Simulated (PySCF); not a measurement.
Several compounds and their computed core spectra got separated.

Computed with delta-SCF UKS SCAN, pcX-2 on the ionised atom, pcseg-1 elsewhere, spin-free X2C (PySCF). Geometries: PBE0-D3(BJ)/def2-SVP; isolated species, one conformer each.

Line lists (1s up to Mg, 2p3/2 beyond, nothing for Ge; areas count atoms within a level, one atom standing for each set equivalent by bonding):
1. C 1s: 292.04 eV; O 1s: 537.39 eV; Si 2p3/2: 106.73 eV
2. B 1s: 195.52 (area 1), 195.70 (area 2), 195.84 (area 1) eV; C 1s: 289.69 eV; N 1s: 404.06 (area 1), 404.66 (area 2) eV
3. C 1s: 285.51 (area 1), 285.86 (area 1), 288.83 (area 1) eV; O 1s: 531.13 eV

Structures:
A. `CB(C)N1BNBNB1`
B. `O=C(C#C)[O-]`
C. `C[O][GeH2][SiH3]`

Which list belongs to which compound?

- 1 = C: no other candidate has this set of levels. C 1s: 292.04 methoxy carbon; O 1s: 537.39 oxygen bonded to C and Ge; Si 2p3/2: 106.73 SiH3 silicon.
- 2 = A: no other candidate has this set of levels. B 1s: 195.52 three-coordinate boron, 195.70 three-coordinate boron (×2), 195.84 three-coordinate boron; C 1s: 289.69 sp3 carbon bound to boron (×2); N 1s: 404.06 boron-bound nitrogen, 404.66 boron-bound nitrogen (×2).
- 3 = B: no other candidate has this set of levels. C 1s: 285.51 terminal alkyne carbon, 285.86 alkyne carbon, 288.83 carboxylate carbon; O 1s: 531.13 carboxylate oxygen (×2).

The 2p values add to the ΔSCF energy of one spin-free hole a correction within the shell (spin–orbit coupling, ligand field). 1 of these hole states is spin-contaminated (⟨S²⟩ 0.88, against 0.75; counted from 0.85) and less certain.

Time and hardware: 3 timed runs behind this (inputs of 6 to 20 atoms) took 16 s to 5.1 min of wall time each, on one thread of AMD EPYC or Intel Xeon at 2.5 GHz (where recorded). Some hosts were shared with other jobs, which can slow a run.
